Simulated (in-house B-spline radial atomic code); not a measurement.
A radial electron density 4πr²n(r) was computed for an atom or ion in its tabulated ground configuration with an all-electron radial atomic-structure program (B-spline basis); method: Dirac-Kohn-Sham OLYP, spherical fractional occupations. Columns: r (bohr), 4πr²n(r) (electrons per bohr), bar.

```
  0.0002    4.189 #
0.000249      5.8 #
 0.00031    7.943 ##
0.000386    10.77 ##
 0.00048    14.46 ###
0.000597    19.25 ####
0.000743    25.43 ######
0.000925    33.29 #######
 0.00115    43.07 ##########
 0.00143    55.05 ############
 0.00178    69.42 ###############
 0.00222    86.13 ###################
 0.00276    104.3 #######################
 0.00344    123.1 ###########################
 0.00428    140.6 ###############################
 0.00532    154.5 ##################################
 0.00663    162.5 ####################################
 0.00825    162.8 ####################################
  0.0103    156.1 ###################################
  0.0128    146.6 #################################
  0.0159    141.4 ################################
  0.0198    147.8 #################################
  0.0246    166.8 #####################################
  0.0306    188.9 ##########################################
  0.0381    197.4 ############################################
  0.0475    183.9 #########################################
  0.0591    164.2 #####################################
  0.0735    165.6 #####################################
  0.0915    188.3 ##########################################
   0.114    192.5 ###########################################
   0.142    157.5 ###################################
   0.176    128.1 #############################
   0.219    138.2 ###############################
   0.273    143.9 ################################
    0.34    105.4 #######################
   0.423    63.36 ##############
   0.527    52.02 ############
   0.655    49.34 ###########
   0.816    37.79 ########
    1.01    25.71 ######
    1.26    17.05 ####
    1.57    10.31 ##
    1.96    4.908 #
    2.44    1.741 
    3.03   0.4661 
    3.77  0.09142 
    4.69  0.01191 
    5.84 0.0009572
```

Question: Which atom or ion is it?
A. Fm2+
B. Cf2+
C. Fm3+
D. Fm+

Answer: A. The area under the curve, ∫4πr²n dr = ∫r·4πr²n d(ln r) on this logarithmic grid, is 98 electrons, which only this option has. The configuration is [Rn] 5f12.

Cost: the calculation behind this took 3.1 s (wall time) on one thread (processor not recorded).
